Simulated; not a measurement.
Values are calculated unless marked as measured or tabulated.
All-electron atom: Pa+ in [Xe] 4f14 5d10 5f2 6s1 6p6 7s2 6f1 (not the ground configuration). Level of theory: Dirac Kohn-Sham, revPBE, spin-unpolarised, spherical densities, point nucleus; open shells are shared between the two j in proportion to 2j + 1 (a radial shooting solver on a logarithmic mesh with Libxc functionals).

Normalised radial functions P(r) = r R(r) (large component), r in bohr:

r           5f5/2
0.000919   0.0000
0.001087   0.0000
0.001296   0.0000
0.001533   0.0000
0.001814   0.0000
0.002146   0.0000
0.002559   0.0000
0.003027   0.0000
0.00358    0.0000
0.004269   0.0000
0.00505    0.0000
0.005974   0.0000
0.007124   0.0000
0.008427   0.0001
0.009969   0.0001
0.01179    0.0002
0.01406    0.0004
0.01663    0.0007
0.01968    0.0013
0.02346    0.0024
0.02776    0.0042
0.03283    0.0071
0.03915    0.0124
0.04632    0.0206
0.05479    0.0335
0.06481    0.0530
0.07728    0.0832
0.09142    0.1234
0.1081     0.1760
0.129      0.2428
0.1525     0.3122
0.1805     0.3766
0.2152     0.4219
0.2545     0.4249
0.3011     0.3717
0.3562     0.2533
0.4247     0.0628
0.5024    -0.1641
0.5944    -0.4053
0.7087    -0.6340
0.8384    -0.7947
0.9918    -0.8780
1.183     -0.8798
1.399     -0.8127
1.655     -0.6977
1.958     -0.5562
2.334     -0.4036
2.761     -0.2738
3.267     -0.1706
3.895     -0.0933
4.608     -0.0461
5.451     -0.0197
6.5       -0.0067
7.689     -0.0020
9.095     -0.0005
10.76     -0.0001
12.83     0.0000
15.18     0.0000
17.95     0.0000
21.41     0.0000
25.32     0.0000

5f5/2: eigenvalue -17.486 eV, 1 radial node at r = 0.446 bohr, <r> = 1.43 bohr, 90 % of the charge inside 2.27 bohr.

The calculation behind this took 0.3 s of wall time on one thread (processor not recorded).
